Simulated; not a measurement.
Results of a calculation; reference values are marked as such.
Exchange energies: the exact (Fock) value of the Kohn-Sham orbitals and density-functional approximations, in hartree. Species: Ba2+ [Xe]; Ti4+ [Ar]; He+ 1s1. Level of theory: non-relativistic Kohn-Sham, LDA (Slater exchange, Perdew-Wang correlation), spin-polarised, spherical densities, point nucleus (a radial shooting solver on a logarithmic mesh with Libxc functionals). Every spin shell is full or empty, so the densities are truly spherical. Functionals are evaluated on that one density, not self-consistently.

exact: Ba2+ -188.765; Ti4+ -39.6180; He+ -0.609465
LDA: Ba2+ -179.99; Ti4+ -36.740; He+ -0.52323
PBEsol: Ba2+ -184.64; Ti4+ -38.335; He+ -0.57167
RPBE: Ba2+ -188.29; Ti4+ -39.585; He+ -0.60808
OPTX: Ba2+ -191.28; Ti4+ -39.706; He+ -0.60652
WC: Ba2+ -187.21; Ti4+ -39.054; He+ -0.58575
AM05: Ba2+ -180.55; Ti4+ -37.069; He+ -0.54281
SOGGA: Ba2+ -184.62; Ti4+ -38.320; He+ -0.57032
APBE: Ba2+ -189.29; Ti4+ -39.818; He+ -0.60722
revTPSS: Ba2+ -186.99; Ti4+ -39.385; He+ -0.60990
MS2: Ba2+ -187.59; Ti4+ -39.602; He+ -0.61020
MVS: Ba2+ -188.86; Ti4+ -39.548; He+ -0.61007

Timing: 3 timed runs behind this took 0.05 to 0.2 s of wall time each, on one thread (processor not recorded).
